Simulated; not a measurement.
Basis sets compared for closo-1,6-C2B4 (C₂H₆B₄). The state is a singlet with charge 0. Geometry PBE0-D4/def2-SVP. The program on 4 threads of Arm Neoverse V2 on a shared host; times are rough, and most runs start from earlier orbitals.

Cartesian coordinates in Å:
```
B 0.8400 -0.3149 -0.8095
B -0.4396 0.8175 -0.7734
B 0.4397 -0.8178 0.7734
B -0.8394 0.3141 0.8103
C 0.6705 0.7450 0.4059
C -0.6709 -0.7444 -0.4063
H 1.3454 1.4943 0.8146
H 1.6679 -0.6247 -1.6087
H -0.8734 1.6241 -1.5359
H -1.3456 -1.4940 -0.8148
H 0.8734 -1.6243 1.5360
H -1.6680 0.6251 1.6084
```

Binding counts from free atoms (B doublet, C triplet, H doublet) in the same basis, without a counterpoise term.

| level | functions | energy (Eh) | HOMO (eV) | LUMO (eV) | binding per atom (eV) | wall time |
| --- | --- | --- | --- | --- | --- | --- |
| PBE-D4/def2-SVP | 114 | -178.8570 | -6.87 | -0.33 | 4.62 | 0.85 s |
| PBE0-D4/def2-SVP | 114 | -178.9009 | -7.87 | 0.63 | 4.58 | 0.95 s |

Q: Estimate the rows for PBE-D4/def2-TZVP (with forces), PBE0-D4/def2-TZVP.

A: 
| level | functions | energy (Eh) | HOMO (eV) | LUMO (eV) | binding per atom (eV) | wall time |
| --- | --- | --- | --- | --- | --- | --- |
| PBE-D4/def2-TZVP (with forces) | 222 | -179.0388 | -6.89 | -0.41 | 4.56 | 2.1 s |
| PBE0-D4/def2-TZVP | 222 | -179.0791 | -7.85 | 0.54 | 4.51 | 2.4 s |
